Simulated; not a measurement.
Candidate structures and what became of them. Cl2H6Si3, drawn as [SiH3][Si]([SiH3])(Cl)Cl. Multiplicity 1 throughout.

Atoms are numbered as in this geometry, which each start damages in one way:

```xyz
11

Si     1.6805     0.7829    -0.2121
Si     0.0852    -0.7640    -0.4191
Si    -1.7619    -0.0534     0.6123
Cl     0.7293    -2.5538     0.4547
Cl    -0.3240    -1.0792    -2.4476
H      1.2206     2.0384    -0.8235
H      2.8999     0.3194    -0.8902
H      1.9603     1.0030     1.2144
H     -2.8162    -1.0694     0.4788
H     -2.2067     1.2057    -0.0027
H     -1.4671     0.1703     2.0352
```
Charge 0, spin multiplicity 1.

The numbers are results of PBE0/def2-TZVP, restricted, not measurements.

|  | start | first stationary point | final structure | point group | ΔE (kcal/mol) |
|---|---|---|---|---|---|
| A | H7 moved onto Si2 | minimum | same bonds | C2v | 0.0 |
| B | H6 moved onto Si3 | minimum of the loosely bound pieces | complex of Cl2H2Si2 + H4Si (closest contact Si···H 2.6 Å) | C1 | 51.7 |
| C | bond Si1-H8 stretched by 0.5 A | minimum | same bonds | C2v | 0.0 |

ΔE is the electronic energy of the final structure above the lowest one found. Bonds are judged by distance (1.2 times the sum of covalent radii, 1.32 for bridging hydrogen, 1.5 where pieces are held stiffly; atoms across a flat four-ring of two O, N, S or halogen bridges, and doubly bridged s-block atoms, are not joined). An optimiser finds the nearest stationary point, so a lower structure may exist.
B: Distances between the pieces and their soft modes are only loosely converged.
